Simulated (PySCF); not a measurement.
H3OSi, charge -1, singlet, geometry from GFN2-xTB (a state made from the parent by changing its charge). Base run: WB97X/def2-SV(P) (PySCF).

Here is a job for PySCF.
```python
from pyscf import gto, scf, dft

mol = gto.M(
    atom='''
O     1.11329667   -0.00428073   -0.15043225
Si   -0.40739510    0.00156647    0.05504854
H    -1.09537136    1.34344815   -0.09927575
H    -0.89761417   -0.45334084    1.41538614
H    -1.20985646   -0.87779208   -0.88333201
''',
    basis='def2-sv(p)',
    charge=-1,
    verbose=4,
)

mf = dft.RKS(mol)
mf.xc = 'wb97x'
mf.kernel()
```

The base run was repeated with changes; each row names its change, and settings that it needs were set with it.

```
change                          ΔE vs base (mEh)  grid points  electrons on the grid
------------------------------  ----------------  -----------  ---------------------
base                                       0.000        62688               26.00000
grids.level = 2                           -0.031        39256               26.00000
grids.level = 7                           -0.018       324168               26.00000
grids.becke_scheme = stratmann             0.000        62688               26.00000
grids.prune = off                          0.000       102672               26.00000
grids.level = 4                           -0.017       104304               26.00000
grids.radi_method = delley                -0.015        66912               26.00000
grids.level = 5                           -0.020       157152               26.00000
small_rho_cutoff = 0                       0.000        62688               26.00000
grids.level = 0                           58.189         4576               25.98511
grids.atom_grid = (150, 974)              -0.018       402064               26.00000
```
